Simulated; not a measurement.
Someone proposes this structure and relaxes it. SnCl3, multiplicity 4.

```xyz
4

Sn     0.1282     0.5483     0.3721
Cl     2.1485    -0.3697    -0.5016
Cl    -0.9698    -1.1526     1.6544
Cl    -1.3069     0.9739    -1.5249
```
Charge 0, spin multiplicity 4.

Problem. Describe the outcome of relaxing it with PBE0/def2-TZVP with def2 ECPs, unrestricted.

Solution. After 10 energy evaluations the energy has fallen by 148.0 kJ/mol and it ends as a complex of Cl2Sn + Cl (closest contact Sn1···Cl4 3.3 Å), SMILES [Cl].[Cl][Sn][Cl]. Against the intended bonding: No longer counted as bonds: Sn1–Cl4 (2.42 → 3.29 Å). The end point (Cs): very flat minimum (lowest mode 5i cm⁻¹; its symmetry is not resolved).

Final geometry:
```xyz
4

Sn     0.1591    -0.0986     0.1179
Cl     2.4851    -0.3147    -0.1793
Cl    -0.8222    -1.1152     2.0006
Cl    -1.8221     1.5285    -1.9391
```

At this level the state lies 439.1 kJ/mol above the end found at multiplicity 2. At the end point <S²> = 3.76. Spin–orbit coupling is left out, which matters for heavy atoms. Which piece holds the spin is not read from the run. Bonds are judged by distance (1.2 times the sum of covalent radii, 1.32 for bridging hydrogen, 1.5 where pieces are held stiffly; atoms across a flat four-ring of two O, N, S or halogen bridges, and doubly bridged s-block atoms, are not joined).

The first relaxation and Hessian took very roughly 19 core-minutes.
